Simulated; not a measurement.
Ideal-gas functions of BH₅SSeSi (`SB[SiH2][SeH]`) at 500 K and 1 bar, from a frequency run at PBE0-D4/def2-TZVP.

Molar mass 154.96 g/mol, point group C1 (symmetry number 1), electronic degeneracy 1, moments of inertia 116.433, 403.181, 510.734 u Å². Harmonic wavenumbers (cm⁻¹, unscaled): 69, 76, 146, 258, 340, 385, 498, 561, 612, 725, 773, 787, 849, 877, 915, 1049, 2200, 2214, 2439, 2640, 2677.

Use S(trans) = R[1.5 ln M + 2.5 ln T − 1.1517]; rotational temperatures θ = 24.2544 K / I; S(rot) = R[ln(√π/σ · √(T³/θAθBθC)) + 1.5]; for each mode x = 1.438777 ν̃/T, S = R[x/(eˣ − 1) − ln(1 − e⁻ˣ)] and H = RT x/(eˣ − 1); 1 cm⁻¹ = 0.0119627 kJ/mol; R = 8.31446 J/(mol·K).

By hand: the entropy, in J/(mol·K).

Translation 182.5. Rotation: θ = 0.2083, 0.0602, 0.0475 K, giving 125.6. Vibration, mode by mode: 21.77, 20.97, 15.59, 10.98, 8.82, 7.88, 6.00, 5.18, 4.61, 3.56, 3.19, 3.09, 2.69, 2.52, 2.32, 1.71, 0.11, 0.11, 0.06, 0.04, 0.03, in all 121.2. Electronic 0.0. Sum 429.3 J/(mol·K).

By hand: H − E and G − E in kJ/mol, counted from the electronic energy.

Zero-point energy ½ × 21090 × 0.0119627 = 126.1; thermal vibration 30.4; translation, rotation and pV give 4 RT = 16.6. H − E = 173.1 kJ/mol, and G − E = 173.1 − 500 × 429.3/1000 = -41.6 kJ/mol.

Vibration gives 28 % of the entropy, 58.3 J/(mol·K) of it from the modes under 150 cm⁻¹: soft modes count most, and the harmonic formula is weakest for them. The sum counts one conformer and one mirror image; others add a mixing term.

Wall times of runs on this molecule (9 atoms): PBE0-D4/def2-TZVP relaxation, 24 s; PBE0-D4/def2-TZVP vibrational analysis, 1.9 min. They ran on 4 threads of Intel Xeon Platinum 8375C. The hosts were shared, so the times are rough. The program was a development build.
